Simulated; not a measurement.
Input:
A basis named .json is the Basis Set Exchange file of that set.

Input:
```yaml
crystal:
  periodic: [false, false, false]
  atoms:
    - {symbol: Mg, position_ang: [-0.20932337, 0.84865598, -0.01045506]}
    - {symbol: Cl, position_ang: [1.50564249, 0.03693933, -1.35054353]}
    - {symbol: Cl, position_ang: [-1.35788482, -0.63599061, 1.35792357]}
basis:
  gaussian:
    orbitals: def2-TZVPPD.json
total_charge: -1
magnetization: {spin_polarized: true, initial_magnetization: 1}
correlation: {method: ccsd_t, electrons: outside_noble_gas}
```

**Question.** Predict the final energy.

**Answer.** -1119.29779 Eh (CCSD(T)/def2-TZVPPD). The basis has 137 functions.
